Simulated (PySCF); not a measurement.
Match each property card to its molecule.

Structures:
1. `COC([SiH3])[SiH3]`
2. `C/C=C(\C)C1CC1`
3. `C=C(Cl)O/C=C/OC=O`
4. `[SiH3][SiH2][SiH2][SiH2]c1ccccn1`

Card P (geometry PBE0-D3(BJ)/def2-SVP):
* Rotational constants A, B, C: 0.951, 0.551, 0.416 GHz
* Static isotropic polarisability (B3LYP/def2-SVPD): 184.9 au
* Strongest line among the 10 lowest singlet transitions (TDDFT B3LYP/def2-SVPD): S7 at 5.80 eV (214 nm, f = 0.061)
* Vertical ionisation energy (ΔSCF B3LYP/def2-SVPD): 8.77 eV
* 13C chemical shifts (computed TMS as zero) by class (GIAO PBE0/pcSseg-1): 168.3 (1 C), 154.2 (1 C), 140.5 (1 C), 137.7 (1 C), 128.5 (1 C) ppm
* Dipole moment (B3LYP/def2-SVPD): 3.54 D
* HOMO energy (B3LYP/def2-SVPD): -7.18 eV

Card Q (geometry GFN2-xTB):
* Rotational constants A, B, C: 2.961, 2.458, 1.454 GHz
* Static isotropic polarisability (PBE0/def2-SVPD): 86.0 au
* Lowest triplet excitation (Tamm–Dancoff) (TDA PBE0/def2-SVPD): 5.81 eV
* Dipole moment (PBE0/def2-SVPD): 1.35 D
* Lowest singlet excitation (TDDFT PBE0/def2-SVPD): 6.10 eV (203 nm, f = 0.041)
* 13C chemical shifts (computed TMS as zero) by class (GIAO PBE0/pcSseg-1): 62.2 (1 C), 60.8 (1 C) ppm

Card R (geometry GFN2-xTB):
- Rotational constants A, B, C: 4.391, 1.763, 1.420 GHz
- Static isotropic polarisability (PBE0/def2-SVPD): 82.7 au
- 13C chemical shifts (computed TMS as zero) by class (GIAO PBE0/pcSseg-1): 147.8 (1 C), 116.4 (1 C), 21.9 (1 C), 17.9 (1 C), 15.8 (1 C), 14.5 (2 C) ppm
- Lowest triplet excitation (Tamm–Dancoff) (TDA PBE0/def2-SVPD): 3.98 eV
- Dipole moment (PBE0/def2-SVPD): 0.29 D

Card S (geometry GFN2-xTB):
* Rotational constants A, B, C: 4.190, 0.502, 0.453 GHz
* Static isotropic polarisability (PBE0/def2-SVPD): 95.5 au
* 13C chemical shifts (computed TMS as zero) by class (GIAO PBE0/pcSseg-1): 161.0 (1 C), 156.7 (1 C), 141.5 (1 C), 131.7 (1 C), 97.0 (1 C) ppm
* Lowest triplet excitation (Tamm–Dancoff) (TDA PBE0/def2-SVPD): 3.68 eV
* HOMO energy (PBE0/def2-SVPD): -6.77 eV
* Strongest line among the 6 lowest singlet transitions (TDDFT PBE0/def2-SVPD): S1 at 5.25 eV (236 nm, f = 0.511)

All species are isolated and taken at one optimised geometry, non-relativistic unless stated; the electronic structure was computed with PySCF and density fitting. NMR classes are plain means over equivalent atoms (diastereotopic ones count apart unless rotation or inversion swaps them), as if these changed places fast.

Q: Which card belongs to which structure?

A: P = 4, Q = 1, R = 2, S = 3. What ties each card to its structure:
- 1 (card Q), C2H10OSi2, monoisotopic mass 106.0 u, 5 heavy atoms: 2 C in 2 classes; the least shielded carbon (62.2 ppm) is a methoxy carbon; an asymmetric top with C = 1.454 GHz, the highest such constant on the cards; polarisability 86.0 au for 58 electrons; dipole 1.35 D.
- 2 (card R), C7H12, monoisotopic mass 96.1 u, 7 heavy atoms: 7 C in 6 classes; the least shielded carbon (147.8 ppm) is a fully substituted alkene carbon; an asymmetric top with C = 1.420 GHz; polarisability 82.7 au for 54 electrons; dipole 0.29 D.
- 3 (card S), C5H5ClO3, monoisotopic mass 148.0 u, 9 heavy atoms: 5 C in 5 classes; the least shielded carbon (161.0 ppm) is an ester carbonyl carbon; an asymmetric top with C = 0.453 GHz; polarisability 95.5 au for 76 electrons.
- 4 (card P), C5H13NSi4, monoisotopic mass 199.0 u, 10 heavy atoms: 5 C in 5 classes; the least shielded carbon (168.3 ppm) is a substituted aromatic carbon; an asymmetric top with C = 0.416 GHz, the lowest such constant on the cards; polarisability 184.9 au for 106 electrons; dipole 3.54 D.

Wall times: PBE0/pcSseg-1 NMR shielding (4 runs, 14 to 23 atoms), 16 to 70 s each; TDDFT PBE0/def2-SVPD (3 runs, 14 to 19 atoms), 24 to 45 s each; PBE0-D3(BJ)/def2-SVP geometry optimisation (23 atoms), 8.1 min; TDDFT B3LYP/def2-SVPD (23 atoms), 13 min. They ran on one thread of Arm Neoverse V1 or Intel Xeon Platinum 8488C. The times give a sense of scale, and aren't a controlled comparison. The hosts were shared with other jobs.
